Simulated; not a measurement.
Reactions of `BB1CN1`.

Gas-phase electronic energies from the program, PBE0-D4/def2-TZVP geometries. CCSD(T)/CBS adds triple-zeta CCSD(T) − MP2 to the extrapolated MP2 energy (def2 sets, frozen cores). This one scheme is used for every species. DFT in def2-TZVPP. Elements past krypton have def2 core potentials. For Br, Ga, I outer-core shells are correlated without core-valence functions, which leaves a few kJ/mol of doubt a bond. Scalar relativity is left out up to krypton. Each species was taken in one conformer, which may not be the lowest. Close contacts that the SMILES don't draw, and that count in the energies: O···B 1.68 Å in `BCO`.

| reaction | CCSD(T)/CBS(def2) (eV) |
| --- | --- |
| `BB1CN1` + `OC[SiH2]Cl` → `BCO` + `Cl[SiH2]B1CN1` | -0.10 |
| `BB1CN1` → `NB1BC1` | ? |
| `BB1CN1` + `OI` → `OB1CN1` + `BI` | -3.31 |
| `BB1CN1` + `CC[O][GaH2]` → `[BH2][GaH][O]CC` + `B1CN1` | 0.05 |
| `BB1CN1` + `[F][AlH][O][SiH3]` → `[BH2][AlH][O][SiH3]` + `FB1CN1` | ? |
| `BB1CN1` + `C[C@@H]1C[Si@@H]1F` → `CB1CN1` + `B[C@@H]1C[Si@@H]1F` | -1.08 |
| `BB1CN1` + `CC(F)Br` → `BCC(F)Br` + `B1CN1` | -0.01 |
| `BB1CN1` + `CO[SiH](F)[SiH3]` → `[SiH3]B1CN1` + `B[SiH](F)OC` | ? |
| `BB1CN1` + H₂O → `OB1CN1` + BH₃ | -0.92 |
| `BB1CN1` + `CBCCF` → `FB1CN1` + `BCCBC` | -1.87 |

(1) Fill in the missing values. (An estimate is asked.)

Largest T1 diagnostic: 0.015, for `BB1CN1`.

Results:

(1) The calculation gave: `BB1CN1` → `NB1BC1`: -0.78 eV; `BB1CN1` + `[F][AlH][O][SiH3]` → `[BH2][AlH][O][SiH3]` + `FB1CN1`: +1.23 eV; `BB1CN1` + `CO[SiH](F)[SiH3]` → `[SiH3]B1CN1` + `B[SiH](F)OC`: +0.22 eV.

Wall-clock times of runs on species here (3 to 15 atoms): PBE0-D4/def2-TZVPP single point (26 runs), 0.2 to 5.5 s each on 2 to 4 threads, plus one NVIDIA H100 GPU for one of the runs; PBE0-D4/def2-TZVP vibrational analysis (22 runs), 0.8 s to 4.6 min each on 2 to 4 threads. They ran on various AMD EPYC, Arm Neoverse and Intel Xeon processors (where recorded). Some hosts and some GPUs were shared with other jobs. The program was a development build.
